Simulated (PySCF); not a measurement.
Run record: geometry optimisation, `FC(F)(Cl)CBCl`.

Computed with PBE0-D3(BJ)/def2-SVP geometry optimisation, gas phase (PySCF 2.14.0). Start geometry: GFN2-xTB. The command runs a driver script over a list of jobs; the input below is this job's line of settings and its coordinates in Å.

Command:
```bash
OMP_NUM_THREADS=1 python probes_run.py task.json out
```

Input:
```
{"job": {"xc": "PBE0", "basis": "def2-SVP", "d3": "d3bj", "grid": 1, "shake": 0.01, "kind": "geom"}, "charge": 0, "multiplicity": 1}
F     -0.879470     1.661100    -0.341480
C     -1.106990     0.372840    -0.102310
F     -1.528960     0.306360     1.173420
Cl    -2.438200    -0.156210    -1.133540
C      0.145720    -0.446180    -0.349950
B      1.387560     0.013510     0.558240
Cl     2.859540    -0.801910     0.365180
H     -0.085900    -1.482120    -0.161930
H      0.390930    -0.361690    -1.382550
H      1.306220     0.873350     1.353870
```

Output:
```
step   0  E = -1221.86688186  max force = 0.035252
step   1  E = -1221.87068469  max force = 0.010132
step   2  E = -1221.87096781  max force = 0.003128
step   3  E = -1221.87098874  max force = 0.001882
step   4  E = -1221.87102900  max force = 0.000463
step   5  E = -1221.87103188  max force = 0.000209
optimisation converged
```

Energies in Eh; «max force» is the largest Cartesian gradient component in Eh/bohr.

Question: Give the first gradient maximum in eV/Å.

Answer: With 1 Eh/bohr = 51.422 eV/Å, 1.813 eV/Å.

Question: How much energy does the optimisation release, in kcal/mol?

Answer: E(step 0) − E(last step) = 0.004150 Eh, which is 2.6 kcal/mol.

Summary of the converged run: final energy -1221.87103 Eh after 5 steps; dipole 1.52 D.

Question: Where do the atoms end?

Answer: 0.026 Å rms from the input after alignment:
```
atom  x, y, z in Å
F1    -1.0858    1.0163   -1.6810
C2    -1.3241   -0.2826   -1.4601
F3    -1.7385   -0.3979   -0.1924
Cl4   -2.6709   -0.7809   -2.5254
C5    -0.0846   -1.1030   -1.6972
B6     1.1269   -0.7035   -0.7823
Cl7    2.6381   -1.5543   -0.9832
H8    -0.3213   -2.1683   -1.5390
H9     0.2087   -1.0202   -2.7566
H10    1.0830    0.1545    0.0585
```

Question: Estimate the wall time. Hardware: Arm Neoverse V2, one thread, no GPU, shared host with 48 logical CPUs at a one-minute load of 28. And the peak memory of the process?

Answer: About 32 s, with 0.52 GiB resident at the peak, the Python interpreter and its libraries included.
Labels such as C1 count atoms from 1, the log's own numbers from 0.
